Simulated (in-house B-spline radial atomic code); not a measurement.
LC-wPBE excitations of Og VII (Og6+)

Method: LC-wPBE. Computed with a B-spline radial code for spherical atoms: linear response of the closed shell [Rn] 5f14 6d10 7s2 with the functional's adiabatic kernel; scalar-relativistic (spin-free one-electron X2C), finite nucleus, no spin-orbit coupling, no double excitations, S, P, D and F terms only; shells from n = 5 respond. Only terms of natural parity with L up to 3 were computed.

The configuration is carried over from the isoelectronic series.

Spin-orbit coupling is strong here, so these LS terms don't match observed levels.

Command:
```bash
python run_td.py task.json out
```
Settings (radii: box in bohr, nucleus in fm):
```
Z                        118
electrons                112
configuration            [Rn] 5f14 6d10 7s2
hamiltonian              x2c
method                   lc_wpbe
box_radius               14.35
rms_radius               6.13519
intervals                69
```

Time taken, with all properties: 5.8 s on 1 thread of Intel(R) Xeon(R) Platinum 8488C (Sapphire Rapids), with other jobs on the host.

The lowest states, in the order of their Tamm-Dancoff energies; the method's threshold (minus the highest occupied level) is 91.83 eV. Labels give the largest channel, * marks a mixed state, and oscillator strengths are full-response dipole values. Semilocal kernels can invert the small singlet-triplet splittings of Rydberg terms. Energies in eV:

```tsv
state	full response	Tamm-Dancoff	oscillator strength
7s → 7p 3P	24.587	24.670	-
7s → 7p 1P	27.237	27.495	1.49
6d → 7p 3P	36.32	36.37	-
6d → 7p 3F	?	?	-
6d → 7p 1F	?	?	-
6d → 7p 1P	38.50	38.63	1.63
7s → 6f 3F	42.14	42.18	-
7s → 6f 1F	43.44	43.46	-
7s → 8s 3S	45.77	45.77	-
7s → 7d 3D	46.45	46.46	-
```

(1) Where does 6d → 7p 1F lie?

(2) Where does 6d → 7p 3F lie?

(3) How large is the singlet-triplet splitting of 7s → 7p (P terms) in Tamm-Dancoff?

(4) What polarisabilities and dispersion coefficient does the method give?

Results:

(1) At 37.19 eV in full response, 37.19 eV in Tamm-Dancoff.

(2) At 36.43 eV in full response, 36.48 eV in Tamm-Dancoff.

(3) 2.82 eV, from the unrounded values.

(4) Dipole 4.822 bohr³, quadrupole 7.964 bohr⁵, C6 32.12 hartree·bohr⁶ for two such species.
